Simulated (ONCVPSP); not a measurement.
**Building the ONCV potential for zinc (PBE, scalar-relativistic).**

```
Element                 : Zn (Z = 30)
Generator               : ONCVPSP 4.0.1
Type                    : optimised norm-conserving Vanderbilt (ONCV)
Functional              : PBE
Relativity              : scalar-relativistic
Frozen core             : [Ne]
Valence charge          : 20
Reference configuration : 3s2 3p6 3d10 4s2
Partial waves           : 3s+4s: rc 1.10 bohr, ncon 4, nbas 7, qcut 10.9 1/bohr, 2 projectors; 3p: rc 0.95 bohr, ncon 4, nbas 8, qcut 17.5 1/bohr, 3 projectors, debl 1.3 Ha; 3d: rc 0.90 bohr, ncon 3, nbas 8, qcut 14.6 1/bohr, 3 projectors, debl 3.2 Ha
Local potential         : polynomial inside 0.80 bohr (lpopt 5, dvloc0 1 Ha)
Core correction         : Teter function, fcfact 4, rcfact 1.6
```

In the p channel the program set the typed energies aside and used -3.065, 0.250, 1.550 Ha.

All-electron outer shells of the reference configuration (PBE, scalar-relativistic, ld1.x):

| shell | level (eV) | outermost node (bohr) | outermost maximum (bohr) |
| --- | --- | --- | --- |
| 2p | -1004.03 | – | 0.15 |
| 3s | -129.23 | 0.28 | 0.59 |
| 3p | -83.40 | 0.25 | 0.59 |
| 3d | -10.14 | – | 0.57 |
| 4s | -5.98 | 0.85 | 2.09 |

Calculated quality:

```json
{
 "Cutoffs needed": "94 Ha and 108 Ha (the cutoffs (Ha) at which the residual kinetic energy of the hardest occupied pseudo-wave falls to 1 and 0.1 mHa per electron)",
 "Ghost test": "no bound ghost flagged; no localised positive-energy state flagged",
 "Largest excitation error": "-13 meV (all-electron minus pseudo) for 3s2 3p6 3d9 4s0, out of 4 test configurations",
 "rms error of d²Exc/dni dnj": "2.11 mHa without and 2.25 mHa with the model core"
}
```

Generation and tests took about 4.8 s on one core of a shared server CPU.
